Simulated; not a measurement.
`B[CH2][SnH3]` + `FC=C(F)F` → `B[CH2][SnH2][F]` + `C=C(F)F`  (formal exchange of groups at the Sn–H bond)

Gas-phase electronic energies from the program, PBE0-D4/def2-TZVP geometries. CCSD(T)/CBS is the MP2 limit (def2-TZVPP, def2-QZVPP) plus CCSD(T) − MP2 in def2-TZVPP, frozen cores. Functionals use def2-TZVPP. Elements past krypton have def2 core potentials. For Sn outer-core shells are correlated without core-valence functions, which leaves a few kJ/mol of doubt a bond. Each species was taken in one conformer, which may not be the lowest.

```
             level  ΔE (kcal/mol)  difference from CCSD(T)/CBS
            PBE-D4          -38.9                          4.4
           PBE0-D4          -39.2                          4.1
           ωB97X-V          -41.0                          2.3
           ωB97M-V          -40.8                          2.5
            B2PLYP          -42.3                          1.0
               PBE          -39.0                          4.3
            r2SCAN          -41.5                          1.8
              PBE0          -39.3                          4.0
    MP2/def2-TZVPP          -43.1                          0.2
SCS-MP2/def2-TZVPP          -42.7                          0.6
   CCSD/def2-TZVPP          -40.7                          2.6
CCSD(T)/def2-TZVPP          -40.5                          2.8
     HF/def2-QZVPP          -43.5                         -0.2
    MP2/def2-QZVPP          -45.0                         -1.7
      HF/CBS(def2)          -43.6                         -0.3
     MP2/CBS(def2)          -45.9                         -2.6
       CCSD(T)/CBS          -43.3                            0
```

Largest T1 diagnostic among the species: 0.013.

CCSD(T)/CBS has its own doubt, a few kJ/mol and more with outer-core shells, so smaller differences from it don't rank the levels.

Wall-clock times of runs on species here (6 to 10 atoms): PBE-D4/def2-TZVPP single point (4 runs), 1.2 to 3.2 s each on 2 to 4 threads; B97M-V/def2-TZVPP single point (3 runs), 3.8 to 12 s each on 2 threads; MP2/def2-QZVPP single point (4 runs), 7.5 to 23 s each on 2 to 4 threads; PBE0-D4/def2-TZVP vibrational analysis (3 runs), 42 s to 2.5 min each on 2 threads. They ran on Arm Neoverse V1 or Intel Xeon 6975P-C (where recorded). Some hosts were shared with other jobs. The program was a development build.
